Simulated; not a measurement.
Molecule: C$_{2}$H$_{7}$AlO, net charge 0, singlet state. 
Geometry from a B3LYP-D3(BJ)/def2-TZVP optimisation:
```xyz
11

C      1.7789    -0.7420     0.1083
Al    -0.0081     0.0485    -0.0045
C     -1.6499    -1.0012     0.0396
O     -0.2085     1.7391    -0.1494
H      1.9033    -1.2902     1.0475
H      2.5830    -0.0054     0.0479
H      1.9354    -1.4693    -0.6945
H     -2.5387    -0.3714    -0.0275
H     -1.6839    -1.7191    -0.7856
H     -1.7218    -1.5872     0.9610
H      0.5212     2.3589    -0.1823
```

PBE beside other levels, property by property. Cores are frozen in the correlated levels unless marked. Open shells are spin-unrestricted. No spin-orbit coupling. Non-relativistic. CBS(X,Y): correlation extrapolated as X^-3; Hartree-Fock from the larger set. The bracket is a focal-point correction in the basis named. Atomisation energies are electronic, to ground-state atoms; the column to compare with has the core term from cc-pwCVTZ added, other frozen-core levels have none. Vertical energies are electronic, to the SCF solution reached for that spin. The coupled-cluster column is a level with limits of its own: (a) RI-MP2/CBS(aug-cc-pV(T+d)Z,aug-cc-pV(Q+d)Z)+[CCSD(T)-MP2]/aug-cc-pV(T+d)Z; (b) CCSD(T)/CBS(aug-cc-pV(T+d)Z,aug-cc-pV(Q+d)Z).

```csv
property,wB97M-V/def2-TZVPD,wB97X-V/def2-TZVPD,"RI-MP2/CBS(aug-cc-pV(T+d)Z,aug-cc-pV(Q+d)Z)",coupled cluster
atomisation energy (kcal/mol),976.0,974.3,990.4,980.0 (b)
vertical ionisation energy to the doublet (eV),9.95,9.97,10.32,10.16 (a)
```

### Question
What does PBE/def2-TZVPD give for each property, and on which side of coupled cluster does it fall?

### Answer

- atomisation energy: PBE lies 1.2 kcal/mol below coupled cluster; PBE gives 978.8 kcal/mol.
- vertical ionisation energy to the doublet: PBE lies 0.77 eV below coupled cluster; PBE gives 9.39 eV.
